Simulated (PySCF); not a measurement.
In(H)(OMe)2, SMILES C[O][InH][O]C (C₂H₇InO₂), singlet (PBE0/def2-SVP optimised geometry):

```
12

In     0.635     0.704     0.000
H      2.336     0.704     0.000
O     -0.566    -0.893     0.004
C     -0.167    -2.225    -0.004
H      0.932    -2.379     0.017
H     -0.578    -2.765     0.872
H     -0.542    -2.747    -0.906
O     -0.525     2.315     0.000
C     -1.923     2.249     0.003
H     -2.322     1.218     0.006
H     -2.332     2.765     0.893
H     -2.336     2.762    -0.886
```

Level of theory: PBE0/def2-TZVP, def2 effective core potentials past Kr (PySCF).

Q: What are the frontier orbital energies and the dipole moment?

A: HOMO-2 -7.64 eV, HOMO-1 -7.50 eV, HOMO -7.26 eV, LUMO -1.17 eV, LUMO+1 -1.09 eV; dipole moment 1.89 D.

On the same geometry PBE/def2-TZVP, def2 effective core potentials past Kr (PySCF) gives HOMO-2 -6.18 eV, HOMO-1 -6.08 eV, HOMO -5.78 eV, LUMO -2.01 eV, LUMO+1 -1.83 eV; dipole moment 1.64 D.
